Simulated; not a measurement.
C2H5FO2Si, SMILES C[Si@H](F)C(=O)O.

Coordinates come from a PBE-D3(BJ)/def2-SVP optimisation. The structure was generated by enumeration; whether it is a known compound was not checked. Other conformers were not sampled.

Two levels are set side by side: PBE/def2-SVPD and PBE0/def2-SVPD. Energy differences of separate SCF runs at the same geometry; the states with an electron removed or added have multiplicity 2 and 2. Differences are taken from unrounded values.

```
quantity                            PBE0    PBE  PBE minus PBE0
---------------------------------  -----  -----  --------------
vertical ionisation energy (eV)    10.39  10.05           -0.34
vertical singlet–triplet gap (eV)   4.24   4.24            0.00
```
